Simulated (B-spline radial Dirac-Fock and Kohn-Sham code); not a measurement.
**M5 emission of Bh⁺**

System: bohrium as Bh⁺, [Rn] 5f14 6d4 7s2 (predicted ground configuration).

Input of the calculation (task.json; shells as n, l, electrons):

```json
{"items": [{
  "Z": 107,
  "q": 1,
  "cfg": [[1, 0, 2], [2, 0, 2], [2, 1, 6], [3, 0, 2], [3, 1, 6], [3, 2, 10], [4, 0, 2], [4, 1, 6], [4, 2, 10], [4, 3, 14], [5, 0, 2], [5, 1, 6], [5, 2, 10], [5, 3, 14], [6, 0, 2], [6, 1, 6], [6, 2, 4], [7, 0, 2]],
  "A": 270,
  "rrms": 5.9733,
  "do": ["binding", "quiet", "decay"],
  "holes": ["K", "L1", "L2", "L3", "M1", "M2", "M3", "M4", "M5", "N1", "N2", "N3", "N4", "N5", "N6", "N7"]
}]}
```

Run with: `python xray_run.py task.json out`

Calculated with an atomic code on a B-spline grid, using independent-particle radiative and Coulomb Auger rates from relativistic LDA hole-state orbitals, with Dirac-Fock energies.

```
       line  multipole  energy (eV)  width (meV)  share (%)
Mζ1 (M5-N3)         E1       3691.0         10.7       2.39
Mα2 (M5-N6)         E1       4611.0         18.4       4.12
Mα1 (M5-N7)         E1       4637.7          361       80.7
      M5-O3         E1       5057.1         2.76      0.617
      M5-P3         E1       5398.9        0.476      0.107
      M5-O6         E1       5398.9         2.61      0.584
      M5-O7         E1       5402.9         51.1       11.4
```

The listed lines hold 100.0 % of the radiative rate. The radiative width is 0.447 eV in the length form and 0.448 eV in the velocity form; the two differ because the transition energies are not eigenvalue differences of the potential that gave the orbitals.
